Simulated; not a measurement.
Stepwise reaction of `CN(C)B(F)F` with hydrogen, as a gas-phase model of exchange steps in deposition or etching. ΔE in kJ/mol; ΔG adds harmonic PBE0-D4 terms to CCSD(T)/CBS, at 1 bar.

Program: an electronic-structure code. Geometries: PBE0-D4/def2-TZVP. ΔE: electronic, gas phase. CBS: MP2 limit from def2 TZ/QZ plus the TZ coupled-cluster correction, frozen cores. This one scheme is used for every species. DFT in def2-TZVPP. B3LYP here is the variant with VWN-RPA as its local correlation; programs differ in this. One conformer a species, not always the lowest.

```
step                             reaction  PBE-D4  B3LYP-D4  ωB97M-V  CCSD(T)/CBS  ΔG(600 K)
   1  `CN(C)B(F)F` + H₂ → `CN(C)BF` + H–F   112.1     118.2    118.3        110.5      106.5
   2      `CN(C)BF` + H₂ → `BN(C)C` + H–F   112.3     116.9    116.1        107.9      111.1
```

Task: By hand: ΔE of the 2 steps together at CCSD(T)/CBS.

Result: (110.5) + (107.9) = 218.4 kJ/mol, or 109.2 kJ/mol a step.

In ΔE the steps differ by no more than 2.6 kJ/mol. All are uphill at CCSD(T)/CBS. ΔG lies between 106.5 and 111.1 kJ/mol a step. PBE-D4 differs from CCSD(T)/CBS by 1.6 to 4.4 kJ/mol a step. Isolated molecules leave out the surface, adducts and barriers. Largest T1 diagnostic: 0.012.

Wall times of runs on species here (2 to 12 atoms): PBE-D4/def2-TZVPP single point (5 runs), 0.1 to 6.5 s each; PBE0-D4/def2-TZVP vibrational analysis (5 runs), 0.15 s to 5 min each. They ran on 2 to 4 threads of Arm Neoverse V1 or Intel Xeon 6975P-C (where recorded). Some hosts were shared, so the times are rough. The program was a development build.
